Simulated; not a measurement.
Reactions of `[AlH2][AlH][SeH]`.

Calculated with an electronic-structure code (gas phase, PBE0-D4/def2-TZVP geometries, no zero-point term in ΔE). CBS: MP2 limit from def2 TZ/QZ plus the TZ coupled-cluster correction, frozen cores. This one scheme is used for every species. For Se outer-core shells are correlated without core-valence functions, which leaves a few kJ/mol of doubt a bond. Scalar relativity is left out up to krypton. One conformer a species, not always the lowest.

(1) Order these by ΔE at CCSD(T)/CBS, lowest first. (Estimate.)
A. `[AlH2][AlH][SeH]` + NH₃ → `[NH2][AlH][AlH2]` + H₂Se
B. `[AlH2][AlH][SeH]` + `NC(O)=S` → `NC(=S)[O][AlH2]` + `[AlH2][SeH]`
C. `[AlH2][AlH][SeH]` + `NBF` → `[NH2][AlH][AlH2]` + `FB[SeH]`
D. `[AlH2][AlH][SeH]` + `NBO` → `OB[NH][AlH2]` + `[AlH2][SeH]`
E. `[AlH2][AlH][SeH]` + `BC` → `C[BH][AlH][AlH2]` + H₂Se
F. `[AlH2][AlH][SeH]` + H₂O → `[OH][AlH][AlH2]` + H₂Se
G. `[AlH2][AlH][SeH]` + `N[SiH3]` → `N[SiH2][AlH][SeH]` + `[AlH3]`

Largest T1 diagnostic: 0.017, for `NC(=S)[O][AlH2]`.

Answers

(1) B (-102.9 kJ/mol), D (-80.7 kJ/mol), F (-3.8 kJ/mol), G (+14.0 kJ/mol), A (+37.6 kJ/mol), C (+97.2 kJ/mol), E (+163.5 kJ/mol).

Wall-clock times of runs on species here (3 to 11 atoms): PBE0-D4/def2-TZVP relaxation (18 runs), 0.8 s to 2 min each; PBE0-D4/def2-TZVP vibrational analysis (16 runs), 0.8 s to 5.3 min each. They ran on 2 to 4 threads of various AMD EPYC, Arm Neoverse and Intel Xeon processors (where recorded). Some hosts were shared, so the times are rough. The program was a development build.
